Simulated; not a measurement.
Th2+, 88 electrons, occupied as [Rn] 5f1 6d1 (the NIST ground configuration).

Calculated with a radial shooting solver on a logarithmic mesh with Libxc functionals: scalar-relativistic Kohn-Sham, LDA (Slater exchange, VWN5 correlation), spin-polarised, spherical densities, point nucleus; open shells are filled with parallel spins first (spin-orbit coupling, left out, can overturn this in heavy ions); hard spherical wall at 7 bohr.

Energy parts (eV):
total: -719295.43
kinetic: 839194.27
electron-nucleus: -1814421.42
Hartree: 267908.58
exchange-correlation: -11976.86

Orbitals (lengths in bohr, moments of r in powers of bohr):
1s up: occ. 1; eigenvalue (eV) -109990.2; <r^2> 0.0002782
1s down: occ. 1; eigenvalue (eV) -109990.2; <r^2> 0.0002782
2s up: occ. 1; eigenvalue (eV) -20403.97; <r^2> 0.004171
2s down: occ. 1; eigenvalue (eV) -20403.96; <r^2> 0.004171
2p up: occ. 3; eigenvalue (eV) -17074.63; <r^2> 0.003691
2p down: occ. 3; eigenvalue (eV) -17074.61; <r^2> 0.003691
3s up: occ. 1; eigenvalue (eV) -5119.610; <r^2> 0.02673
3s down: occ. 1; eigenvalue (eV) -5119.538; <r^2> 0.02673
3p up: occ. 3; eigenvalue (eV) -4190.644; <r^2> 0.02845
3p down: occ. 3; eigenvalue (eV) -4190.570; <r^2> 0.02845
3d up: occ. 5; eigenvalue (eV) -3358.432; <r^2> 0.02365
3d down: occ. 5; eigenvalue (eV) -3358.369; <r^2> 0.02365
4s up: occ. 1; eigenvalue (eV) -1292.523; <r^2> 0.1242
4s down: occ. 1; eigenvalue (eV) -1292.460; <r^2> 0.1242
4p up: occ. 3; eigenvalue (eV) -988.8985; <r^2> 0.1445
4p down: occ. 3; eigenvalue (eV) -988.8398; <r^2> 0.1445
4d up: occ. 5; eigenvalue (eV) -674.6587; <r^2> 0.1583
4d down: occ. 5; eigenvalue (eV) -674.5943; <r^2> 0.1583
4f up: occ. 7; eigenvalue (eV) -337.9472; <r^2> 0.1611
4f down: occ. 7; eigenvalue (eV) -337.8610; <r^2> 0.1611
5s up: occ. 1; eigenvalue (eV) -291.7751; <r^2> 0.5433
5s down: occ. 1; eigenvalue (eV) -291.4930; <r^2> 0.5429
5p up: occ. 3; eigenvalue (eV) -199.0913; <r^2> 0.6932
5p down: occ. 3; eigenvalue (eV) -198.7303; <r^2> 0.6924
5d up: occ. 5; eigenvalue (eV) -99.8086; <r^2> 0.9896
5d down: occ. 5; eigenvalue (eV) -99.3442; <r^2> 0.9875
5f up: occ. 1; eigenvalue (eV) -14.1611; <r^2> 3.358
5f down: occ. 0; eigenvalue (eV) -13.4525; <r^2> 3.324
6s up: occ. 1; eigenvalue (eV) -56.5050; <r^2> 2.675
6s down: occ. 1; eigenvalue (eV) -55.7860; <r^2> 2.667
6p up: occ. 3; eigenvalue (eV) -34.4309; <r^2> 4.046
6p down: occ. 3; eigenvalue (eV) -33.6341; <r^2> 4.032
6d up: occ. 1; eigenvalue (eV) -14.1768; <r^2> 8.781
6d down: occ. 0; eigenvalue (eV) -13.3430; <r^2> 8.891
6f up: occ. 0; eigenvalue (eV) -1.5296; <r^2> 18.65
6f down: occ. 0; eigenvalue (eV) -1.0068; <r^2> 19.00
7s up: occ. 0; eigenvalue (eV) -14.5845; <r^2> 13.09
7s down: occ. 0; eigenvalue (eV) -13.8374; <r^2> 13.31
7p up: occ. 0; eigenvalue (eV) -9.1341; <r^2> 16.96
7p down: occ. 0; eigenvalue (eV) -8.5331; <r^2> 17.24

The highest occupied level is 5f up at -14.161 eV. The configuration is held as typed, so some empty levels lie below it. Spin moment in Bohr magnetons: 2.

The calculation behind this needed 0.26 s (wall time) on one thread (processor not recorded).
